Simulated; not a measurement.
Consider the substitution at a C–N bond: `CN(C)BF` + `[CH3][SnH]([OH])[OH]` → `C[O][SnH]([CH3])[OH]` + `CNBF`.

Program: an electronic-structure code. Geometries: PBE0-D4/def2-TZVP. ΔE: electronic, gas phase. CBS: MP2 limit from def2 TZ/QZ plus the TZ coupled-cluster correction, frozen cores. This one scheme is used for every species. Functionals use def2-TZVPP. B3LYP here is the variant with VWN-RPA as its local correlation; programs differ in this. Elements past krypton have def2 core potentials. For Sn outer-core shells are correlated without core-valence functions, which leaves a few kJ/mol of doubt a bond. One conformer a species, not always the lowest.

```tsv
level	ΔE (kJ/mol)	difference from CCSD(T)/CBS
PBE0-D4	40.5	-2.3
ωB97X-V	39.0	-3.8
PBE	39.0	-3.8
B3LYP	34.8	-8.0
HF/def2-TZVPP	29.4	-13.4
CCSD/def2-TZVPP	40.9	-1.9
CCSD(T)/def2-TZVPP	42.3	-0.5
HF/CBS(def2)	29.2	-13.6
MP2/CBS(def2)	47.3	4.5
CCSD/CBS(def2)	41.3	-1.5
CCSD(T)/CBS	42.8	0
```

Largest T1 diagnostic among the species: 0.013.

In def2-TZVPP, CCSD(T) changes the Hartree–Fock value by +12.9 kJ/mol (the triples alone add +1.4 kJ/mol) and MP2 changes it by +17.5 kJ/mol.

CCSD(T)/CBS has its own doubt, a few kJ/mol and more with outer-core shells, so smaller differences from it don't rank the levels.

Wall-clock times of runs on species here: PBE0-D4/def2-TZVP vibrational analysis (3 runs), 86 s to 1.8 min each. They ran on 2 to 4 threads of AMD EPYC 7R13 or Intel Xeon 6975P-C (where recorded). Some shared hosts; development build.
